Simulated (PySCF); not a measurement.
## 2p core levels of `C[C@@H]([GeH3])[GeH2][O][SiH3]`

Compound: C2H12Ge2OSi.
SMILES with atom numbers: `[CH3:1][C@@H:2]([GeH3:3])[GeH2:4][O:5][SiH3:6]`

The calculation used delta-SCF UKS SCAN, pcX-2 on the ionised atom, pcseg-1 elsewhere, spin-free X2C in PySCF 2.14.0. These are vertical core ionisation energies against the vacuum level, from separate self-consistent calculations with and without the core hole. Spin–orbit coupling isn't in the SCF: each 2p doublet comes from a relaxed spin-free hole plus a matrix of the shell (mean-field spin–orbit coupling and the ground-state 2p splitting), with 2p3/2 averaged over its two sublevels. The splitting includes the ligand field, and 2p3/2 is the mean of two sublevels.

```
atom  mean of the 2p shell (eV)  splitting (eV)
 Si6                    107.351           0.625
```

Question: Where do the two lines of each doublet lie?

Answer: 2p3/2 = mean − splitting/3 and 2p1/2 = mean + 2 × splitting/3:

```csv
atom,environment,2p3/2 (eV),2p1/2 (eV)
Si6,oxygen-bound silicon,107.14,107.77
```

Question: What are the 1s binding energies of the same atoms?

Answer: Si6 1847.07 eV.

Question: Which Kα1 and Kα2 emission energies and wavelengths follow?

Answer: The photon carries the difference of the 1s-hole and 2p-hole states, both at the ground state's geometry; λ = 12398.42 eV Å/E.

```csv
atom,Kα1 (eV),Kα2 (eV),λ(Kα1) (Å),λ(Kα2) (Å)
Si6,1739.93,1739.30,7.1258,7.1284
```

Question: And the 1s levels of the other atoms?

Answer: C2 (sp3 carbon bound to germanium) 290.08 eV; C1 (methyl carbon) 290.89 eV; O5 (oxygen bonded to Ge and Si) 537.11 eV.

No level of germanium is listed. Geometry: PBE0-D3(BJ)/def2-SVP, one conformer, isolated molecule.

The values belong to the conformer `[CH3:1][C@@H:2]([GeH3:3])[GeH2:4][O:5][SiH3:6]`: C1–C2–Ge4–O5 -164°, C2–Ge4–O5–Si6 -69°.

Timing: the PySCF run behind this (18 atoms in its input) took 56 s on one thread of Arm Neoverse V2, with a peak memory of 0.86 GiB. The host was shared with other jobs.
